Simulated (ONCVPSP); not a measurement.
## Transferability test, ONCV potential for francium (Fr)

| Item | Value |
| --- | --- |
| Element | Fr (Z = 87) |
| Generator | ONCVPSP 4.0.1 |
| Type | optimised norm-conserving Vanderbilt (ONCV) |
| Functional | PW91 |
| Relativity | fully relativistic |
| Frozen core | [Xe] 4f14 5d10 |
| Valence charge | 9 |
| Reference configuration | 6s2 6p6 7s0.5 7p0.5 |
| Partial waves | 6s+7s: rc 2.70 bohr, ncon 4, nbas 7, qcut 5.4 1/bohr, 2 projectors; 6p+7p: rc 3.35 bohr, ncon 4, nbas 7, qcut 5 1/bohr, 2 projectors; d scattering state at 0.32 Ha: rc 3.35 bohr, ncon 4, nbas 6, qcut 3.1 1/bohr, 3 projectors, debl 1 Ha |
| Local potential | polynomial inside 2.30 bohr (lpopt 3, dvloc0 0 Ha) |
| Core correction | polynomial model core, fcfact 0.2 |

Open shells are filled in proportion to 2j + 1.

In the d channel the program set the typed energies aside and used 0.050, 1.050, 2.050 Ha (j = l + 1/2; the other j can differ).

Energies are relative to the spin-unpolarised reference configuration 6s2 6p6 7s0.5 7p0.5; without spin polarisation the order of configurations can differ from experiment.

```csv
valence configuration,charge,ΔE all-electron (eV),error AE − PS (meV)
6s2 6p6 7s1 7p0,0,-0.782,0.0
6s2 6p6 7s0 7p0,+1,3.279,0.0
6s2 6p6 7s0.5 7p0,+0.5,0.750,0.0
6s1 6p6 7s1 7p0,+1,32.401,-44
```

Levels in the configuration 6s2 6p6 7s0.5 7p0:

```json
{"level": "6s j=1/2", "all-electron (eV)": "-30.803", "pseudo (eV)": "-30.804"}
{"level": "6p j=3/2", "all-electron (eV)": "-13.493", "pseudo (eV)": "-13.494"}
{"level": "6p j=1/2", "all-electron (eV)": "-18.080", "pseudo (eV)": "-18.080"}
{"level": "7s j=1/2", "all-electron (eV)": "-3.991", "pseudo (eV)": "-3.991"}
```

Timing: the ONCVPSP run behind this took 8.6 s of wall time on one thread (processor not recorded).
